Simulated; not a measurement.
A nudged elastic band was laid between two geometries of C2H7BFN (12 atoms, charge 0, multiplicity 1).

Method: UKS B3LYP-D4/6-31G* in the program.

```json
{
  "movable images": "9",
  "climbing image": "yes",
  "spring": "5.0 eV/Å²",
  "optimiser": "quadratic models (default)",
  "start path": "through a guess of the saddle point",
  "force threshold": "0.03 eV/Å",
  "iteration limit": "60",
  "end points": "relaxed"
}
```

Initial state:

```xyz
12
Properties=species:S:1:pos:R:3
B -1.136 -0.531 -0.943
H -0.945 -0.706 -2.111
N -0.121 -0.058 -0.108
C -0.302 0.166 1.318
C 1.209 0.250 -0.603
H 1.261 0.058 -1.676
F -2.355 -0.798 -0.437
H -0.118 1.218 1.577
H -1.322 -0.092 1.606
H 0.396 -0.450 1.903
H 1.462 1.306 -0.425
H 1.970 -0.364 -0.101
```

Final state:

```xyz
12
Properties=species:S:1:pos:R:3
B -0.930 0.691 -1.015
H 0.383 -1.997 -0.936
N -0.360 0.345 0.158
C -0.175 -0.136 1.496
C 0.535 1.130 -0.772
H 0.779 -2.586 -1.156
F -2.040 0.622 -1.733
H 0.057 0.692 2.179
H -1.090 -0.628 1.841
H 0.650 -0.858 1.542
H 0.795 2.140 -0.434
H 1.396 0.584 -1.170
```

(1) Which bonds break or form, and what moves?

(2) What energy profile does the band end with?

(3) What is the geometry of the highest image?

## Answers

(1) Bonds broken: B1–H2, C5–H6. Bonds formed: B1–C5, H2–H6. C2H7BFN becomes C2H5BFN + H2.

(2) The run converged. The highest image is number 6 of 0 to 10, 3.68 eV above the first end and 1.08 eV above the last; the last end lies 2.59 eV above the first. The profile has 2 maxima (images 2, 6) with wells between them (image 3): this band takes more than one step, which may be the mechanism or a detour left from its start path. Neighbouring images differ by up to 2.4 eV, so the band resolves the path poorly. A vibrational analysis at the climbing image gives one clearly imaginary mode, 745i cm⁻¹: a first-order saddle point. The orbitals stay closed-shell, which can raise the energy where a bond breaks towards radicals; this wasn't checked here.

| image | path coordinate (Å) | energy (eV) | B1–H2 (Å) | C5–H6 (Å) | B1–C5 (Å) |
| --- | --- | --- | --- | --- | --- |
| 0 | 0.00 | 0.00 | 1.20 | 1.09 | 2.50 |
| 1 | 1.38 | 0.65 | 1.19 | 1.09 | 2.47 |
| 2 | 2.76 | 1.05 | 1.20 | 1.10 | 2.46 |
| 3 | 4.14 | 0.17 | 1.19 | 1.09 | 2.51 |
| 4 | 5.53 | 0.23 | 1.19 | 1.09 | 2.46 |
| 5 | 6.91 | 1.29 | 1.20 | 1.12 | 2.15 |
| 6 | 8.29 | 3.68 | 1.33 | 1.95 | 1.63 |
| 7 | 9.04 | 3.09 | 2.00 | 2.38 | 1.54 |
| 8 | 9.79 | 2.69 | 2.58 | 2.88 | 1.54 |
| 9 | 10.55 | 2.61 | 2.76 | 3.46 | 1.55 |
| 10 | 11.30 | 2.59 | 2.99 | 3.74 | 1.55 |

(3) 
```xyz
12
Properties=species:S:1:pos:R:3
B -0.607 -0.135 -1.038
H -0.399 -1.438 -0.855
N -0.375 0.547 0.227
C -0.181 -0.037 1.541
C 0.735 0.710 -0.666
H 0.284 -1.052 -1.370
F -1.575 0.043 -1.977
H 0.166 0.731 2.243
H -1.133 -0.434 1.905
H 0.563 -0.854 1.547
H 0.832 1.677 -1.158
H 1.690 0.241 -0.401
```

Run time: 4.6 min on 2 threads of AMD EPYC 9R45 96-Core Processor (Zen 5), on a shared host, peak memory 0.28 GiB.
